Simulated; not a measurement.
Geometry (Å), basis def2-TZVPD:
```xyz
3

Ca     0.08876    -1.41845    -0.20576
Cl     0.91081     1.02699    -0.79132
Cl    -1.01523     0.64177     1.03340
```

Output of a run of the program:

```
WARN dft: RAYON_NUM_THREADS=1 ignored (pool sized by the plan → 1); use --threads N
Functional definition: B3LYP
integrals: 0.06 GiB planned
977 factors; their error is unknown
mean field: 0.74 GiB planned
mean field evaluation 1: about -43485.7464 eV, gradient 1.1e1 eV
mean field evaluation 2: about -43485.8136 eV, gradient 1.3e1 eV
mean field evaluation 4: about -43486.5269 eV, gradient 5.0e-1 eV
mean field evaluation 8: about -43486.6000 eV, gradient 6.7e-2 eV
mean field evaluation 16: about -43486.6000 eV, gradient 1.7e-4 eV
mean field -43486.60003189 eV, -1598.1030748959 hartree, gradient 3.1e-5 eV, S^2 2.004436; 2 other end points of the search recorded, 0 dependent functions left out
the calculation of the forces begins
reference -43486.60026192 eV, -1598.1030833493 hartree; 28, 26 occupied and 100, 102 virtual orbitals, 977 factors
Total energy: -43486.60026192 eV, -1598.1030833493 hartree
Atom 0 at     0.088759    -1.418447    -0.205764 Å, force     0.002481    -0.039652    -0.005752 eV/Å
Atom 1 at     0.910811     1.026991    -0.791324 Å, force     0.010622     0.022199    -0.008363 eV/Å
Atom 2 at    -1.015233     0.641770     1.033398 Å, force    -0.013103     0.017454     0.014115 eV/Å
Dipole moment:     0.035295    -0.564050    -0.081823 e Å
```

**Question.** Write an input that produces this run.

**Answer.** Several could match; the one computed here: 
Input:
```yaml
crystal:
  periodic: [false, false, false]
  atoms:
    - {symbol: Ca, position_ang: [0.08875885, -1.41844700, -0.20576368]}
    - {symbol: Cl, position_ang: [0.91081076, 1.02699086, -0.79132355]}
    - {symbol: Cl, position_ang: [-1.01523293, 0.64177031, 1.03339847]}
basis:
  gaussian:
    orbitals: def2-TZVPD
hamiltonian:
  xc: {name: B3LYP}
magnetization: {spin_polarized: true, initial_magnetization: 2}
output: {forces: true}
```
